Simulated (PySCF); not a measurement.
## Configurations of CmAl

Unrestricted PBE0; basis Cm ANO-RCC-VDZP, Al ANO-RCC-VDZP; spin-free X2C with a Gaussian nucleus; PySCF 2.14. The search starts from ions with several 5f fillings and holds each by maximum overlap.

The lowest solution has 2Ms+1 = 10, about 7.0 5f electrons, near 2.87 Å.

The lowest solution of each spin and filling, followed along the bond (rough minima from three points):

```csv
2Ms+1,5f population,⟨S²⟩ at the start,R at minimum (Å),Te (eV)
10,7.00,24.77,2.87,0.00
8,7.10,16.73,2.88,0.38
6,7.19,10.67,2.84,0.50
10,7.95,24.77,2.83,1.81
```

Solutions at the starting distance of 2.705 Å, counted from the lowest; the search is not exhaustive:

| 2Ms+1 | 5f population | E (eV) | ⟨S²⟩ | ⟨Lz²⟩ | μ (D) |
| --- | --- | --- | --- | --- | --- |
| 10 | 7.00 | 0.00 | 24.77 | 0.0 | -1.99 |
| 8 | 7.10 | 0.38 | 16.73 | 2.1 | -2.30 |
| 6 | 7.19 | 0.47 | 10.67 | 0.0 | -2.69 |
| 10 | 7.00 | 0.54 | 24.78 | 1.0 | -1.84 |
| 8 | 7.06 | 0.84 | 16.72 | 1.1 | -2.24 |
| 8 | 7.10 | 0.91 | 15.96 | 2.0 | -2.20 |
| 10 | 7.07 | 0.97 | 24.99 | 1.1 | -3.79 |
| 6 | 7.28 | 1.07 | 10.50 | 1.0 | -2.29 |
| 6 | 7.12 | 1.66 | 10.96 | 1.0 | -4.50 |
| 10 | 7.95 | 1.77 | 24.77 | 4.0 | -4.74 |
| 10 | 7.98 | 1.81 | 24.75 | 9.0 | -4.69 |
| 8 | 7.69 | 1.81 | 16.17 | 1.5 | -1.98 |
| 8 | 7.92 | 1.82 | 15.79 | 5.0 | -2.00 |

Partly filled real f orbitals mix terms, so no term symbols are given. A population far from a whole number shows f orbitals mixing with d and ligand orbitals, not a clean configuration. A positive dipole means Cm(−)Al(+).

Spin–orbit coupling is left out, which matters for elements this heavy, above all for dissociation energies. Counting both spins, an empty level lies below a filled one in some of these solutions, because spin and occupation are held. With d or f electrons several states lie close, and the lowest PBE0 determinant need not be the measured ground state.

Timing: the PySCF run behind this (2 atoms in its input) took 6.9 min on 2 threads of Intel Xeon 6975P-C (Granite Rapids). The host was shared with other jobs, which can slow a run.
